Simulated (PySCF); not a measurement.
In(F)(OH)2(SH2) (FH4InO2S), SMILES S.[OH][In]([OH])[F] (of its parts, which are bonded in the computed structure), neutral, multiplicity 1.

Geometry: B3LYP-D3(BJ)/def2-SVP. The def2 effective core potentials stand for the cores of In; spin–orbit coupling is left out. One conformer was computed; it need not be the lowest.

Two levels are set side by side: TDA-PBE/def2-SVPD (PySCF) and TDA-M06-2X/def2-SVPD (PySCF). Vertical, same geometry. The lowest singlet is HOMO→LUMO 61 %, HOMO−1→LUMO 38 % with PBE and HOMO−1→LUMO 53 %, HOMO→LUMO 23 % with the other functional; states are paired by order. Differences are taken from unrounded values.

```json
[
 {"quantity": "lowest singlet excitation (eV)", "TDA-M06-2X": "5.71"},
 {"quantity": "lowest triplet excitation (TDA) (eV)", "TDA-M06-2X": "5.24"},
 {"quantity": "first bright state (f over 0.05) (eV)", "TDA-M06-2X": "5.90"},
 {"quantity": "its oscillator strength", "TDA-M06-2X": "0.07"}
]
```

### Question
What does TDA-PBE give, and how far is it from TDA-M06-2X? (An estimate is asked for; the answer gives what the named calculation found.)

### Answer

```
quantity                               TDA-PBE  TDA-PBE minus TDA-M06-2X
-------------------------------------  -------  ------------------------
lowest singlet excitation (eV)            4.32                     -1.39
lowest triplet excitation (TDA) (eV)      3.94                     -1.30
first bright state (f over 0.05) (eV)     4.41                     -1.50
its oscillator strength                   0.05                     -0.02
```

A lower first singlet is the usual sign of a functional without exact exchange. Differences between two approximate levels are no errors against the true value.

Rough cost on one machine, each run with all the roots and properties that it gave: TDA-M06-2X against TDA-PBE about 9 times.
